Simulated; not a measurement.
A set of 12 reactions (ligand exchange), with CCSD(T)/CBS values in kJ/mol:

| reaction | ΔE |
| --- | --- |
| `O[SiH]1CS1` + HCl → `Cl[SiH]1CS1` + H₂O | 2.6 |
| `O[SiH2]/C=[CH]\[GeH2][OH]` + H₂S → `O[SiH2]S` + `C=[CH][GeH2][OH]` | -63.7 |
| `[Cl][GeH2][GeH3]` + `[GeH3][TeH]` → `[GeH3][Te][GeH3]` + `[Cl][GeH3]` | -38.6 |
| `[InH2][BH][TeH]` + NH₃ → `[NH2][InH2]` + `B[TeH]` | -14.5 |
| `CO[Si](N)(F)[SiH3]` + H₂S → `N[Si](F)([SiH3])S` + CH₃OH | 47.6 |
| `CC(C)[O][AlH][F]` + HCl → `CC(C)[O][AlH][Cl]` + H–F | 17.4 |
| `C[S][Zn][OH]` + H₂Se → `[OH][Zn][SeH]` + CH₃SH | -31.9 |
| `C[NH][Al]([OH])[F]` + HCl → `C[NH][Al]([F])[Cl]` + H₂O | -30.0 |
| `C[BH][GeH2][SiH3]` + H–F → `C[BH][GeH2][F]` + SiH₄ | -24.9 |
| `[CH3][Sn]([F])([F])[F]` + `CNC` → `C[N](C)[Sn]([F])([F])[F]` + CH₄ | -0.1 |
| `CC[Si]O` + HBr → `O[Si]Br` + `CC` | -161.6 |
| `C[SiH](C)Br` + `S[SiH2]Cl` → `C[SiH](C)S[SiH2]Cl` + HBr | 31.2 |

Gas-phase electronic energies from the program, PBE0-D4/def2-TZVP geometries. CBS: MP2 limit from def2 TZ/QZ plus the TZ coupled-cluster correction, frozen cores. This one scheme is used for every species. Functionals use def2-TZVPP. B3LYP here is the variant with VWN-RPA as its local correlation; programs differ in this. Elements past krypton have def2 core potentials. For Br, Ge, In, Se, Sn, Te outer-core shells are correlated without core-valence functions, which leaves a few kJ/mol of doubt a bond. Scalar relativity is left out up to krypton. Each species was taken in one conformer, which may not be the lowest.

Give the mean, mean absolute and largest difference (level minus CCSD(T)/CBS, kJ/mol) for: PBE-D4, B3LYP-D4, B2PLYP, PBE, r2SCAN, PBE0, HF/def2-TZVPP, SCS-MP2/def2-TZVPP, CCSD/def2-TZVPP, CCSD(T)/def2-TZVPP, MP2/def2-QZVPP, HF/CBS(def2), MP2/CBS(def2), CCSD/CBS(def2). (Estimate.)

The program gave:
```csv
level,mean,mean absolute,largest
PBE-D4,0.0,4.7,-12.9
B3LYP-D4,0.1,4.5,-12.9
B2PLYP,0.0,6.2,-18.0
PBE,0.4,5.2,-12.9
r2SCAN,-0.2,3.8,-8.9
PBE0,0.0,4.7,12.6
HF/def2-TZVPP,-2.7,13.1,-43.9
SCS-MP2/def2-TZVPP,-0.5,4.3,-17.1
CCSD/def2-TZVPP,2.3,4.1,-9.8
CCSD(T)/def2-TZVPP,1.9,3.1,-5.7
MP2/def2-QZVPP,-2.0,2.3,-7.3
HF/CBS(def2),-2.6,13.6,-46.7
MP2/CBS(def2),-2.8,3.1,-8.6
CCSD/CBS(def2),0.4,1.9,4.2
```

The largest T1 diagnostic in the set is 0.016, for `[InH2][BH][TeH]` (customary mark 0.02).

CCSD(T)/CBS is a level of theory with its own doubt, and the functionals carry their triple-zeta basis error, so these figures describe this set and don't rank the functionals.

Wall-clock times of runs on species here (2 to 15 atoms): PBE-D4/def2-TZVPP single point (42 runs), 0.2 to 13 s each on 2 to 4 threads, plus one NVIDIA H100 GPU for 5 of the runs; B3LYP-D4/def2-TZVPP single point (42 runs), 0.25 to 18 s each on 2 to 4 threads, plus one NVIDIA H100 GPU for 5 of the runs; PBE0-D4/def2-TZVP relaxation (42 runs), 0.6 to 91 s each on 2 to 4 threads, plus one NVIDIA H100 GPU for 6 of the runs; PBE0-D4/def2-TZVP vibrational analysis (33 runs), 0.8 s to 2.8 min each on 2 to 4 threads, plus one NVIDIA H100 GPU for 3 of the runs. They ran on various AMD EPYC, Arm Neoverse and Intel Xeon processors (where recorded). Some hosts and some GPUs were shared, and the program was a development build.
